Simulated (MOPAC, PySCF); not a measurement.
Sn6O4(OCH3)4, neutral singlet in the gas phase. In the def2 sets core potentials replace the inner electrons of Sn.

Cartesian coordinates (Å):
```xyz
30

Sn     2.5117    -0.0005     0.0015
Sn    -0.0013     2.5056     0.0009
Sn     0.0031    -0.0037     2.5110
Sn    -2.5097    -0.0036    -0.0012
Sn     0.0019    -2.5158    -0.0004
Sn    -0.0027    -0.0004    -2.5103
O      1.5464     1.5496     1.5476
C      2.3570     2.3591     2.3578
H      2.4321     1.9579     3.3856
H      1.9568     3.3872     2.4336
H      3.3849     2.4339     1.9570
O      1.0913     1.0875    -1.0909
O      1.0933    -1.0960     1.0910
O      1.5466    -1.5445    -1.5463
C      2.3560    -2.3533    -2.3570
H      1.7510    -3.0503    -2.9656
H      3.0537    -2.9622    -1.7530
H      2.9640    -1.7479    -3.0541
O     -1.0907     1.0853     1.0920
O     -1.5492     1.5480    -1.5480
C     -2.3602     2.3583    -2.3575
H     -3.4324     2.1237    -2.2214
H     -2.1265     2.2234    -3.4300
H     -2.2250     3.4306    -2.1229
O     -1.5462    -1.5465     1.5468
C     -2.3549    -2.3576     2.3561
H     -2.7928    -3.1945     1.7813
H     -3.1922    -1.7849     2.7956
H     -1.7800    -2.7964     3.1923
O     -1.0901    -1.0966    -1.0913
```
Charge 0, spin multiplicity 1.

All levels are single points at this geometry (PBE0-D3(BJ)/def2-SVP); Pople sets use spherical d functions. Orbital energies aren't observables, and empty levels follow the basis.

CAM-B3LYP-D3(BJ)/def2-SVP in PySCF gives HOMO (eV) = -7.49.

Task: Estimate the HOMO (eV) from each of these levels: B3LYP-D3(BJ)/def2-SVP in PySCF; PBE-D3(BJ)/def2-SVP in PySCF; AM1 in MOPAC; PM3 in MOPAC; PM6 in MOPAC; PM7 in MOPAC.

Result: 
```tsv
level	HOMO (eV)
B3LYP-D3(BJ)/def2-SVP in PySCF	-6.08
PBE-D3(BJ)/def2-SVP in PySCF	-5.19
AM1 in MOPAC	-6.89
PM3 in MOPAC	-8.31
PM6 in MOPAC	-7.47
PM7 in MOPAC	-8.55
```
